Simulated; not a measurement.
Program: an electronic-structure code.

The input (input.yaml):

```yaml
crystal:
  periodic: [false, false, false]
  atoms:
    - { symbol: "N", position_ang: [-1.063084, -1.268645, -0.465005] }
    - { symbol: C, position_ang: [0.017873, -0.187372, -0.132876] }
    - { symbol: Si, position_ang: [1.474472, -1.009465, 0.749186] }
    - { symbol: C, position_ang: [0.343093, 0.652354, -1.318495] }
    - { symbol: F, position_ang: [1.611109, 0.653396, -1.845688] }
    - { symbol: Al, position_ang: [-1.056227, 1.452259, 0.47351] }
    - { symbol: S, position_ang: [-0.81087, 1.868603, -1.747947] }
    - { symbol: H, position_ang: [-1.699462, -1.276547, 0.406064] }
    - { symbol: H, position_ang: [2.097841, -2.042394, -0.069563] }
    - { symbol: H, position_ang: [0.99661, -1.60847, 1.988092] }
    - { symbol: H, position_ang: [2.472586, 0.003446, 1.068717] }
    - { symbol: H, position_ang: [-2.465432, 1.057264, 0.863375] }
    - { symbol: H, position_ang: [-0.210539, 2.453817, 1.226155] }
    - { symbol: H, position_ang: [-1.721069, -0.777445, -1.166825] }
basis:
  gaussian: { orbitals: STO-3G }
hamiltonian:
  xc: revpbe
  dispersion: d4
neb:
  order_check: false
  images: 7
  f_tol: 0.05
  max_iterations: 8
  final_atoms:
    - { symbol: "N", position_ang: [-1.1178901, -1.47943491, -0.21672195] }
    - { symbol: C, position_ang: [0.04110411, -0.82069993, -0.06438093] }
    - { symbol: Si, position_ang: [1.61736616, -1.43364214, 0.80953617] }
    - { symbol: C, position_ang: [0.05268562, 0.64958764, -0.51932455] }
    - { symbol: F, position_ang: [1.22133694, 1.02438076, -1.18238777] }
    - { symbol: Al, position_ang: [-1.23443125, 1.86651928, 0.33758461] }
    - { symbol: S, position_ang: [-1.57623804, 0.87875037, -1.71852059] }
    - { symbol: H, position_ang: [-0.98676322, -2.43933971, 0.28376897] }
    - { symbol: H, position_ang: [1.97259068, -2.74258163, 0.27485344] }
    - { symbol: H, position_ang: [1.35237132, -1.5700448, 2.23766467] }
    - { symbol: H, position_ang: [2.72231614, -0.50487416, 0.61125306] }
    - { symbol: H, position_ang: [-2.09330387, 1.25252169, 1.41483814] }
    - { symbol: H, position_ang: [-0.98902411, 3.34332426, 0.12966317] }
    - { symbol: H, position_ang: [-0.99521937, 1.94633428, -2.36912646] }
  initial_path: idpp
  relax_end_points: true
```

Run as:

```bash
$ dft run input.yaml --threads 1 --pin off --max-ram 2048MiB --backend cpu --events-out ev --progress --plain --runs-dir out
```

**Question.** What happens when this is run?

**Answer.** The input was rejected before any iteration.

```
Error: invalid value for `basis.gaussian`: such a run doesn't read neb.relax_end_points; remove what it names
```

Time and hardware: the revPBE-D4/STO-3G path search behind this (14 atoms in its input) lasted 0.03 s of wall time on one thread of Intel Xeon at 2.7 GHz. The host was shared, and the program was a development build.
